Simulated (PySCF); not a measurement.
C₄H₁₁Ge, charge +1, triplet, at a GFN2-xTB geometry of the parent state (a state made from the parent by changing its charge; the spin is typed, not shown lowest); DF-B3LYP/def2-SV(P) in PySCF.

The PySCF input:
```python
from pyscf import gto, scf, dft

mol = gto.Mole()
mol.atom = '''
    C    -2.33340992   -0.63939662    1.51171366
    C    -1.16621389   -0.70115330    0.53092335
    C    -1.61245654   -0.36130736   -0.88704989
    C    -0.07879338    0.29496389    0.96632445
    Ge    1.28939381    0.34124100   -0.48442085
    H    -3.09675328   -1.35495684    1.21844561
    H    -2.77908683    0.35185448    1.52058642
    H    -2.00948035   -0.88551293    2.51892825
    H    -0.75224867   -1.71707379    0.54369078
    H    -2.02538565    0.64591015   -0.93716375
    H    -0.74314309   -0.41322516   -1.57697891
    H    -2.36073440   -1.06247689   -1.24842359
    H     0.38816384    0.00332565    1.91207573
    H    -0.48841601    1.30663277    1.07396629
    H     1.67556514    1.55249529   -1.34548512
    H     2.07615953   -0.90532411   -0.90964425
'''
mol.basis = 'def2-sv(p)'
mol.charge = 1
mol.spin = 2
mol.verbose = 4
mol.build()

mf = dft.UKS(mol)
mf.xc = 'b3lyp'
mf = mf.density_fit(auxbasis='def2-universal-jkfit')
mf.kernel()
```

It wrote (shortened):

```
PySCF version 2.14.0

[INPUT] verbose = 4
[INPUT] num. atoms = 16
[INPUT] num. electrons = 66
[INPUT] charge = 1
[INPUT] spin (= nelec alpha-beta = 2S) = 2
[INPUT] symmetry False subgroup None
[INPUT] Mole.unit = angstrom
[INPUT] Symbol           X                Y                Z      unit          X                Y                Z       unit  Magmom
[...]
nuclear repulsion = 347.74999858725
number of shells = 58
number of NR pGTOs = 214
number of NR cGTOs = 110
basis = def2-sv(p)
ecp = {}

******** <class 'pyscf.df.df_jk.DFUKS'> ********
method = DFUKS
initial guess = minao
damping factor = 0
level_shift factor = 0
DIIS = <class 'pyscf.scf.diis.CDIIS'>
diis_start_cycle = 1
diis_space = 8
diis_damp = 0
SCF conv_tol = 1e-09
SCF conv_tol_grad = None
SCF max_cycles = 50
direct_scf = False
number electrons alpha = 34  beta = 32
XC library pyscf.dft.libxc version 7.1.2
    S. Lehtola, C. Steigemann, M. J. T. Oliveira, and M. A. L. Marques,  SoftwareX 7, 1–5 (2018)
XC functionals = b3lyp
    P. J. Stephens, F. J. Devlin, C. F. Chabalowski, and M. J. Frisch,  J. Phys. Chem. 98, 11623 (1994)
radial grids:
    Treutler-Ahlrichs [JCP 102, 346 (1995); DOI:10.1063/1.469408] (M4) radial grids

becke partition: Becke, JCP 88, 2547 (1988); DOI:10.1063/1.454033
pruning grids: <function nwchem_prune>
grids dens level: 3
symmetrized grids: False
atomic radii adjust function: <function treutler_atomic_radii_adjust>
small_rho_cutoff = 0
Set gradient conv threshold to 3.16228e-05
tot grids = 185000
******** <class 'pyscf.df.df.DF'> ********
auxbasis = def2-universal-jkfit
init E= -2235.18029000819

cycle= 1 E= -2235.19359092492  delta_E= -0.0133  |g|= 0.376  |ddm|=  2.7

cycle= 2 E= -2235.08894128945  delta_E= 0.105  |g|= 0.582  |ddm|= 1.04

cycle= 3 E= -2235.2445701885  delta_E= -0.156  |g|= 0.129  |ddm|= 0.703

cycle= 4 E= -2235.2536023092  delta_E= -0.00903  |g|= 0.023  |ddm|= 0.144

cycle= 5 E= -2235.25387230194  delta_E= -0.00027  |g|= 0.0073  |ddm|= 0.0364

cycle= 6 E= -2235.25392653998  delta_E= -5.42e-05  |g|= 0.00388  |ddm|= 0.0161

cycle= 7 E= -2235.2539492141  delta_E= -2.27e-05  |g|= 0.00144  |ddm|= 0.0092

cycle= 8 E= -2235.25396314981  delta_E= -1.39e-05  |g|= 0.0009  |ddm|= 0.0104

cycle= 9 E= -2235.25396841618  delta_E= -5.27e-06  |g|= 0.000525  |ddm|= 0.00757

cycle= 10 E= -2235.25396952453  delta_E= -1.11e-06  |g|= 0.000261  |ddm|= 0.00352

cycle= 11 E= -2235.25396974587  delta_E= -2.21e-07  |g|= 0.000116  |ddm|= 0.00177

cycle= 12 E= -2235.25396976802  delta_E= -2.21e-08  |g|= 8.91e-05  |ddm|= 0.000399

cycle= 13 E= -2235.25396978033  delta_E= -1.23e-08  |g|= 2.79e-05  |ddm|= 0.000408

cycle= 14 E= -2235.25396978252  delta_E= -2.19e-09  |g|= 1.39e-05  |ddm|= 0.000107

cycle= 15 E= -2235.25396978364  delta_E= -1.12e-09  |g|= 1.1e-05  |ddm|= 0.000104

cycle= 16 E= -2235.25396978404  delta_E= -4.04e-10  |g|= 4.65e-06  |ddm|= 7.17e-05

Extra cycle  E= -2235.25396978409  delta_E= -4.5e-11  |g|= 4.88e-06  |ddm|= 1.84e-05
converged SCF energy = -2235.25396978409  <S^2> = 2.0031901  2S+1 = 3.002126
```
